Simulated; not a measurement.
Re+, 74 electrons, occupied as [Xe] 4f14 5d5 6p1 (not the ground configuration).

Calculated with a radial shooting solver on a logarithmic mesh with Libxc functionals: scalar-relativistic Kohn-Sham, revPBE, spin-polarised, spherical densities, point nucleus; open shells are filled with parallel spins first (spin-orbit coupling, left out, can overturn this in heavy ions).

Energy parts (hartree):
| part | energy |
|---|---|
| total | -16692.2233 |
| kinetic | 18450.4211 |
| electron-nucleus | -41300.2834 |
| Hartree | 6488.3392 |
| exchange-correlation | -330.7002 |

Orbitals (lengths in bohr, moments of r in powers of bohr):
orbital  occ.  eigenvalue (hartree)   <1/r>
1s up       1             -2634.124   88.81
1s down     1             -2634.124   88.81
2s up       1             -456.9705   20.77
2s down     1             -456.9613   20.77
2p up       3             -398.7610   18.75
2p down     3             -398.7536   18.75
3s up       1             -106.0439   7.694
3s down     1             -106.0412   7.694
3p up       3             -88.88387   7.086
3p down     3             -88.88074   7.086
3d up       5             -69.45552   6.690
3d down     5             -69.44933   6.690
4s up       1             -22.38857   3.275
4s down     1             -22.38037   3.274
4p up       3             -16.76118   2.971
4p down     3             -16.75373   2.971
4d up       5              -9.70690   2.647
4d down     5              -9.69814   2.648
4f up       7              -1.88169   2.159
4f down     7              -1.86395   2.168
5s up       1              -3.49080   1.287
5s down     1              -3.40979   1.301
5p up       3              -2.09876   1.082
5p down     3              -1.99033   1.098
5d up       5              -0.56582  0.7174
5d down     0              -0.42823  0.7173
6s up       0              -0.53005  0.4577
6p up       1              -0.30026  0.3454

The highest occupied level is 6p up at -8.171 eV. The configuration is held as typed, so some empty levels lie below it. Summed over all electrons, <r^2> = 58.17 bohr^2, which gives a Langevin (diamagnetic) susceptibility term of -46.1 x 10^-6 cm^3/mol. The density falls to 0.001 e/bohr^3 at r = 4.48 bohr.

Timing: the calculation behind this needed 0.25 s of wall time on one thread (processor not recorded).
